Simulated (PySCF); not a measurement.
Al2(mu-H)2(H)4 (Al2H6), SMILES [AlH3].[AlH3] (of the two monomers; the molecule is their bridged dimer), neutral, multiplicity 1. Geometry optimised at B3LYP-D3(BJ)/def2-TZVP. The isomer is the one that the SMILES or the coordinates give; other isomers of the formula were not compared.

TDA-PBE0/def2-SVPD (PySCF) puts the lowest singlet excitations at 6.21, 6.60, 6.88, 7.62, 7.76, 7.78 eV.

### Question
What are the lowest excitation roots from PySCF with ADC(2)/aug-cc-pVDZ? (An estimate is asked for; the answer gives what the named calculation found.)

### Answer
7.13, 7.44, 8.46, 8.47, 8.65, 8.89 eV. S1 differs by 0.92 eV (second minus first; roots are paired by order, and the bases may differ).
